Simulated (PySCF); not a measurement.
## [Cu(NCH)6]2+ by CASSCF and spin-orbit coupling

The complex [Cu(NCH)6]2+ (charge +2) contains Cu(II), shell d9. The structure is a PBE0-D3(BJ)/def2-SVP, IEF-PCM water geometry optimised for multiplicity 2; coordination octahedral, point group C2v, metal–donor distances 2.02–2.29 Å.

```
19

Cu    0.0000    0.0000    0.0000
N     0.0020    0.0020    2.2953
C     0.0102    0.0102    3.4451
H     0.0176    0.0176    4.5311
N     0.0020    0.0020   -2.2953
C     0.0102    0.0102   -3.4451
H     0.0176    0.0176   -4.5311
N     2.0254    0.0018    0.0000
C     3.1718    0.0029    0.0000
H     4.2596    0.0041    0.0000
N    -2.0249    0.0015    0.0000
C    -3.1713    0.0024    0.0000
H    -4.2592    0.0035    0.0000
N     0.0018    2.0254    0.0000
C     0.0029    3.1718    0.0000
H     0.0041    4.2596    0.0000
N     0.0015   -2.0249    0.0000
C     0.0024   -3.1713    0.0000
H     0.0035   -4.2592    0.0000
```

Method (PySCF 2.14, density fitting): CASSCF(9,5) with orbitals averaged over all microstates of the shell, strongly contracted NEVPT2 on the averaged canonical orbitals; basis x2c-TZVPall on the metal, x2c-SVPall elsewhere; spin-free X2C; IEF-PCM water; spin-orbit coupling by state interaction with the mean-field operator over all roots.

## Spin-free states

| 2S+1 | deg. | symmetry | cubic parent | free-ion term | CASSCF / cm⁻¹ | NEVPT2 / cm⁻¹ | f(ED) |
| --- | --- | --- | --- | --- | --- | --- | --- |
| 2 | 1 | 2B2 | 2Eg 1.00 | 2D 1.00 | 0 | 0 | – |
| 2 | 1 | 2A1 | 2Eg 1.00 | 2D 1.00 | 4647 | 6113 | 3.3e-11 |
| 2 | 1 | 2A1 | 2T2g 1.00 | 2D 1.00 | 8727 | 11878 | 1.4e-11 |
| 2 | 1 | 2B1 | 2T2g 1.00 | 2D 1.00 | 9226 | 12414 | 0 |
| 2 | 1 | 2A2 | 2T2g 1.00 | 2D 1.00 | 9227 | 12415 | 1.6e-10 |

Energies are counted from the ground state at NEVPT2 level. Weights follow the labels. f(ED) is the electric-dipole oscillator strength from the ground state at the fixed geometry, without vibronic coupling; occupations, where given, run over the ligand-field orbitals from the lowest.

## Ligand-field fit

```
cm⁻¹  CASSCF  NEVPT2
10Dq    6736    9179
```

```csv
orbital,CASSCF / cm⁻¹,NEVPT2 / cm⁻¹,metal share,main function
1,0,0,0.99,degenerate set
2,0,0,0.99,degenerate set
3,499,537,0.99,xy 1.00
4,4579,6302,0.96,z2 1.00
5,9227,12415,0.94,x2-y2 1.00
```

ζ = 807 cm⁻¹, against 818 for the free ion.

## Spin-orbit levels

```json
{"E / cm⁻¹": "0.0", "deg.": "2", "make-up": "0.99 2B2", "g (S′ = 1/2)": "2.11 2.11 2.48"}
{"E / cm⁻¹": "6048.5", "deg.": "2", "make-up": "0.98 2A1", "g (S′ = 1/2)": "1.96 2.63 2.63"}
{"E / cm⁻¹": "11463.5", "deg.": "2", "make-up": "0.54 2A1 + 0.23 2A2 + 0.23 2B1", "g (S′ = 1/2)": "0.82 2.46 2.46"}
{"E / cm⁻¹": "12666.5", "deg.": "2", "make-up": "0.45 2A1 + 0.27 2B1 + 0.27 2A2", "g (S′ = 1/2)": "0.35 0.35 1.64"}
{"E / cm⁻¹": "13035.0", "deg.": "2", "make-up": "0.49 2A2 + 0.49 2B1", "g (S′ = 1/2)": "0.03 0.62 0.62"}
```

## Magnetism

The ground doublet has g = 2.106, 2.106, 2.477. μeff is 1.98 μB at 300 K and 1.94 μB at 10 K; the spin-only value is 1.73 μB.

| T / K | χT / cm³ K mol⁻¹ | μeff / μB | χT along axes a, b, c |
| --- | --- | --- | --- |
| 2 | 0.469 | 1.94 | 0.42 0.42 0.58 |
| 5 | 0.469 | 1.94 | 0.42 0.42 0.58 |
| 10 | 0.470 | 1.94 | 0.42 0.42 0.58 |
| 20 | 0.470 | 1.94 | 0.42 0.42 0.58 |
| 30 | 0.471 | 1.94 | 0.42 0.42 0.58 |
| 50 | 0.473 | 1.94 | 0.42 0.42 0.58 |
| 75 | 0.475 | 1.95 | 0.42 0.42 0.59 |
| 100 | 0.476 | 1.95 | 0.42 0.42 0.59 |
| 150 | 0.480 | 1.96 | 0.42 0.42 0.60 |
| 200 | 0.484 | 1.97 | 0.42 0.42 0.61 |
| 250 | 0.488 | 1.98 | 0.43 0.43 0.61 |
| 300 | 0.491 | 1.98 | 0.43 0.43 0.62 |

Axes in the frame of the coordinates: a = (0.71, 0.71, 0.00); b = (-0.71, 0.71, 0.00); c = (0.00, 0.00, 1.00).

Powder magnetisation at 2 K: 0.21 μB at 0.5 T, 0.40 μB at 1 T, 0.71 μB at 2 T, 0.90 μB at 3 T, 1.07 μB at 5 T, 1.11 μB at 7 T.

NEVPT2 lifts 2A1 (from 2T2g) from 8727 to 11878 cm⁻¹; on the d shell alone it tends to overshoot states that fill the eg-type orbitals.

The job took 39 s on one thread of Arm Neoverse V2 (shared host), with 246 basis functions and a peak of 1.2 GiB, launched as `OMP_NUM_THREADS=1 python lf_run.py task.json out`.
